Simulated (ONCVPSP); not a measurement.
**Before and after: ONCV potential for neptunium**

| Property | Result |
| --- | --- |
| Element | neptunium (Np) |
| Generator | ONCVPSP 4.0.1 |
| Type | optimised norm-conserving Vanderbilt (ONCV) |
| Functional | PBE |
| Relativity | scalar-relativistic |
| Frozen core | [Xe] 4f14 |
| Valence charge | 25 |
| Reference configuration | 5d10 5f3.5 6s2 6p6 6d1.5 7s2 |
| Partial waves | 6s+7s: rc 2.10 bohr, ncon 3, nbas 6, qcut 4.6 1/bohr, 2 projectors; 6p: rc 2.00 bohr, ncon 3, nbas 7, qcut 3.7 1/bohr, 1 projector; 5d+6d: rc 1.60 bohr, ncon 4, nbas 8, qcut 8.7 1/bohr, 2 projectors; 5f: rc 1.30 bohr, ncon 4, nbas 8, qcut 7.4 1/bohr, 2 projectors, debl 1.5 Ha |
| Local potential | polynomial inside 1.00 bohr (lpopt 5, dvloc0 0 Ha) |
| Core correction | Teter function, fcfact 5, rcfact 1.3 |

All-electron outer shells of the reference configuration (PBE, scalar-relativistic, ld1.x):

```csv
shell,level (eV),outermost node (bohr),outermost maximum (bohr)
5p,-219.66,0.40,0.69
5d,-106.83,0.42,0.78
6s,-51.40,0.76,1.31
6p,-25.07,0.87,1.58
5f,-5.85,0.43,1.00
7s,-4.50,1.70,3.38
6d,-2.67,1.04,2.29
```

Change: s: qcut 4.9; p: qcut 4; d: qcut 9.3; f: qcut 7.9.

Cutoffs: the cutoffs (Ha) at which the residual kinetic energy of the hardest occupied pseudo-wave falls to 1 and 0.1 mHa per electron; they do not see the model core or the augmentation charge, which bear on the density cutoff. Errors are all-electron minus pseudo energies relative to the spin-unpolarised reference configuration.

Q: How do hardness, ghosts and transferability respond?

A: The potential gets softer (155 Ha and 194 Ha → 150 Ha and 171 Ha); both files keep a bound ghost (p, s); of the 3 tests that both files solve, the error grows in 1 and shrinks in 0 by more than 15 % and 0.3 meV (median size 12.3 → 14.0 meV).

| quantity | base | changed |
| --- | --- | --- |
| cutoff, loose | 155 Ha | 150 Ha |
| cutoff, tight | 194 Ha | 171 Ha |
| loose cutoff by channel | s 8.8 Ha, p 21 Ha, d 34 Ha, f 155 Ha | s 9.6 Ha, p 14 Ha, d 36 Ha, f 150 Ha |
| bound ghosts | s, p | s, p |
| GHOST(+) flags under 300 eV | none | none |
| tests with a reliable result | 3 of 4 | 3 of 4 |
| error for 5d10 5f4 6s2 6p6 6d1 7s2, meV [ΔE -1.32 eV] | -12 | -13 |
| error for 5d10 5f4 6s2 6p6 6d1 7s1, meV [ΔE 5.50 eV] | -12 | -14 |
| error for 5d10 5f4 6s2 6p6 6d1 7s0, meV [ΔE 17.75 eV] | -15 | -17 |
| s: phases at 2.13 bohr within 0.05 rad from the reference energy up to (Ha; the scan ends near 5) | 3.4 | 3.7 |
| p: phases at 2.03 bohr within 0.05 rad from the reference energy up to (Ha; the scan ends near 5) | 0.8 | 0.9 |
| d: phases at 1.62 bohr within 0.05 rad from the reference energy up to (Ha; the scan ends near 5) | to the end of the scan | to the end of the scan |
| f: phases at 1.32 bohr within 0.05 rad from the reference energy up to (Ha; the scan ends near 5) | to the end of the scan | to the end of the scan |
| rms error of d²Exc/dni dnj with the model core, mHa | 1.63 | 1.51 |

 A true bound ghost makes a file unfit for plane-wave use even where its test errors are small: the radial tests pick states by their node count and pass the ghost by.

The phases are scanned on a grid, which can step over a narrow ghost, so a range of agreement may be shorter than given.

Cost: of two timed runs behind this, the shorter needed 4.6 s of wall time and the longer 4.7 s, on one thread (processor not recorded).
